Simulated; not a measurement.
C₄H₁₆Cl₂CoN₄, that is trans-[CoCl2(en)2]+ with one electron more. The state is a doublet with charge 0. Geometry r2SCAN-D4/def2-SVP, that of the charge +1 singlet; atoms count from 1.

```xyz
27

Co    0.0000    0.0000    0.0000
Cl   -0.2655    0.2950    2.2068
Cl    0.2653   -0.2950   -2.2068
N     1.3889    1.3854   -0.0200
C     0.8150    2.6191   -0.6120
C    -0.5955    2.7455   -0.0791
N    -1.2728    1.4524   -0.3455
H     1.6637    1.5497    0.9560
H     2.2166    1.0994   -0.5507
H     1.4228    3.5064   -0.3722
H     0.8076    2.4824   -1.7043
H    -0.5878    2.8896    1.0122
H    -1.1325    3.5890   -0.5420
H    -1.5438    1.3860   -1.3340
H    -2.1152    1.3774    0.2318
N    -1.3885   -1.3859    0.0166
C    -0.7312   -2.7124   -0.0848
C     0.5118   -2.6523    0.7760
N     1.2724   -1.4519    0.3489
H    -1.8882   -1.3002    0.9099
H    -2.0604   -1.2731   -0.7479
H    -1.4054   -3.5256    0.2283
H    -0.4652   -2.8633   -1.1423
H     0.2455   -2.5087    1.8344
H     1.1152   -3.5698    0.6859
H     1.7680   -1.6355   -0.5318
H     1.9591   -1.2037    1.0668
```

Single mean-field runs in def2-TZVP are fitted with def2-universal-jkfit.

Question: Estimate the Mulliken populations from the PBE0/def2-TZVP orbitals of the program.

Answer: 
| atom | charge (e) | spin (α − β) | d electrons |
| --- | --- | --- | --- |
| Co1 | 0.01 | 0.83 | 7.91 |
| Cl2 | -0.59 | 0.08 | – |
| Cl3 | -0.59 | 0.08 | – |
| N4 | -0.28 | 0.00 | – |
| C5 | -0.17 | 0.00 | – |
| C6 | -0.17 | 0.00 | – |
| N7 | -0.28 | 0.00 | – |
| H8 | 0.24 | 0.00 | – |
| H9 | 0.24 | 0.00 | – |
| H10 | 0.12 | 0.00 | – |
| H11 | 0.15 | 0.00 | – |
| H12 | 0.15 | 0.00 | – |
| H13 | 0.12 | 0.00 | – |
| H14 | 0.24 | 0.00 | – |
| H15 | 0.24 | 0.00 | – |
| N16 | -0.28 | 0.00 | – |
| C17 | -0.17 | 0.00 | – |
| C18 | -0.17 | 0.00 | – |
| N19 | -0.28 | 0.00 | – |
| H20 | 0.24 | 0.00 | – |
| H21 | 0.24 | 0.00 | – |
| H22 | 0.12 | 0.00 | – |
| H23 | 0.15 | 0.00 | – |
| H24 | 0.15 | 0.00 | – |
| H25 | 0.12 | 0.00 | – |
| H26 | 0.24 | 0.00 | – |
| H27 | 0.24 | 0.00 | – |
Mulliken values depend strongly on the basis.

Question: Where does the spin sit?

Answer: Summed by element: Co 0.83, Cl 0.16, N 0.00, C 0.01, H 0.01, of 1 unpaired in all. Largest on single atoms: Co1 0.83, Cl2 0.08, Cl3 0.08.

Question: And the Mayer bond orders between heavy atoms (over 0.3)?

Answer: Co1–Cl2 0.56 (2.24 Å); Co1–Cl3 0.56 (2.24 Å); Co1–N4 0.52 (1.96 Å); Co1–N7 0.52 (1.96 Å); Co1–N16 0.52 (1.96 Å); Co1–N19 0.52 (1.96 Å); N4–C5 0.98 (1.48 Å); C5–C6 1.04 (1.51 Å); C6–N7 0.98 (1.48 Å); N16–C17 0.98 (1.48 Å); C17–C18 1.04 (1.51 Å); C18–N19 0.98 (1.48 Å).
